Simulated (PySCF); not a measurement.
Indirect couplings

Geometry (Å), atoms numbered from 1 in this order:
```xyz
14

O     3.159    0.290   -0.444
C     2.297   -0.504   -0.172
C     0.865   -0.195   -0.064
C     0.421    1.110   -0.285
C    -0.920    1.419   -0.189
C    -1.811    0.407    0.131
F    -3.119    0.699    0.227
C    -1.400   -0.897    0.355
C    -0.055   -1.194    0.256
H     2.538   -1.569    0.023
H     1.150    1.867   -0.532
H    -1.285    2.420   -0.356
H    -2.130   -1.651    0.601
H     0.289   -2.203    0.427
```

Indirect spin–spin couplings were computed at B3LYP/pcJ-1 (spin–dipole term only in couplings to heteroatoms) (PySCF 2.14) on a GFN2-xTB structure, for the isolated molecule, without vibrational or relativistic corrections. Couplings are averaged over pairs made equivalent by symmetry, fast rotation or ring inversion, so a value needn't be that of the named pair in this geometry, while other rotamers aren't included; one pair stands for each set, and the list holds those of at least 1.5 Hz over up to four bonds, among pairs with at least one F or H atom (others weren't computed). One-bond C–F couplings come out tens of Hz too large with common functionals.

Isotopes: ¹³C, ¹⁹F, ¹H, ¹⁷O. Couplings to quadrupolar nuclei such as 17O and 33S are rarely resolved in practice.

```csv
pair,bonds,J (Hz)
"C2, H10",1,?
"C4, H11",1,169.3
"C5, H12",1,170.2
"C6, F7",1,-324.5
"O1, H10",2,-4.4
"C3, H10",2,25.9
"C5, F7",2,18.7
"C6, H12",2,-4.5
"C2, H11",3,?
"C3, H12",3,?
"C4, F7",3,7.3
"C4, H10",3,?
"C4, H14",3,?
"C5, H13",3,4.3
"C6, H11",3,11.4
"F7, H12",3,?
"H11, H12",3,?
"C3, F7",4,5.1
"F7, H11",4,5.0
"H11, H14",4,1.8
"H12, H13",4,2.3
```

Question: Estimate the withheld couplings, with signs.

Answer: 
- ¹J(C2,H10) = 174.4 Hz (bond length 1.108 Å, sp2 carbon)
- ³J(C2,H11) = 5.3 Hz (mean over equivalent pairs that range from 4.0 to 6.7 Hz in this conformer)
- ³J(C3,H12) = 7.2 Hz (dihedral angle 180°)
- ³J(C4,H10) = 2.4 Hz (dihedral angle 180°)
- ³J(C4,H14) = 7.6 Hz (dihedral angle 180°)
- ³J(F7,H12) = 8.7 Hz (dihedral angle 0°)
- ³J(H11,H12) = 9.8 Hz (dihedral angle 0°)

Cost: the B3LYP/pcJ-1 indirect spin-spin coupling run behind this (14 atoms in its input) needed 59 s on one thread (processor not recorded).
